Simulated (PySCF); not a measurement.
Orbital levels and atomic charges: C20H10BN

System: C20H10BN (BN-doped PAH), SMILES C1=CC2=CC=c3c2c2c4c3cc3cccc5cc(c4c53)NB12.

Cartesian coordinates (Å):
```
  1 C    -3.2190    1.8909   -0.0891
  2 C    -3.9653    0.7522   -0.0607
  3 C    -3.4276   -0.5347   -0.4530
  4 C    -3.5399   -1.8523   -0.0662
  5 C    -2.3249   -2.5902   -0.4166
  6 C    -1.4502   -1.7596   -1.0574
  7 C    -2.1773   -0.4861   -1.1349
  8 C    -1.3774    0.5893   -1.2849
  9 C    -0.0591    0.0361   -1.2874
 10 C    -0.0210   -1.4061   -1.1669
 11 C     1.1635   -1.9811   -0.7625
 12 C     2.2669   -1.1636   -0.3165
 13 C     3.4470   -1.5753    0.3452
 14 C     4.2048   -0.6527    1.0392
 15 C     3.8524    0.7007    1.2106
 16 C     2.7274    1.1591    0.5585
 17 C     1.8408    2.3250    0.6400
 18 C     0.7022    2.0918   -0.0987
 19 C     0.8984    0.8128   -0.7428
 20 C     2.0708    0.2160   -0.2618
 21 N    -0.5833    2.6223   -0.0716
 22 B    -1.7209    1.9010   -0.5597
 23 H    -3.7000    2.7814    0.3020
 24 H    -4.9656    0.7691    0.3561
 25 H    -4.3330   -2.2875    0.5179
 26 H    -2.1609   -3.6061   -0.1010
 27 H     1.2397   -3.0503   -0.6184
 28 H     3.7409   -2.6149    0.3451
 29 H     5.0967   -1.0011    1.5410
 30 H     4.4370    1.3233    1.8725
 31 H     2.0245    3.1669    1.2842
 32 H    -0.6873    3.4240    0.5380
```

Method: B3LYP/def2-SVP, gas phase, PySCF, fitting set def2-universal-JFIT up to Ne and JKFIT beyond, grid level 1.

Give the orbital energies near the gap.


```
orbital     eV
 HOMO-4  -7.81
 HOMO-3  -6.83
 HOMO-2  -6.08
 HOMO-1  -5.70
   HOMO  -5.36
   LUMO  -3.31
 LUMO+1  -1.87
 LUMO+2  -0.83
 LUMO+3   0.20
```

Give the partial charges of the non-hydrogen atoms.


```
atom  Mulliken    IAO  Hirshfeld
  C1      0.04  -0.28      -0.13
  C2     -0.01  -0.11      -0.03
  C3      0.10  -0.04      -0.02
  C4     -0.02  -0.12      -0.02
  C5     -0.07  -0.14      -0.04
  C6      0.11  -0.03      -0.01
  C7     -0.10   0.05       0.00
  C8      0.06  -0.09      -0.06
  C9     -0.06   0.04       0.01
 C10      0.10  -0.01       0.00
 C11     -0.07  -0.13      -0.03
 C12      0.10   0.00       0.00
 C13     -0.03  -0.15      -0.05
 C14      0.05  -0.14      -0.05
 C15     -0.06  -0.15      -0.05
 C16      0.11   0.00       0.00
 C17     -0.09  -0.20      -0.07
 C18      0.10   0.10       0.06
 C19     -0.01  -0.01      -0.02
 C20     -0.01   0.00      -0.01
 N21      0.04  -0.31      -0.12
 B22     -0.14   0.21       0.14
```

The PySCF run behind this (32 atoms in its input) needed 5.7 min (wall time) on one thread of Arm Neoverse N1, with a peak memory of 0.67 GiB. The host was shared, so the time is rough.
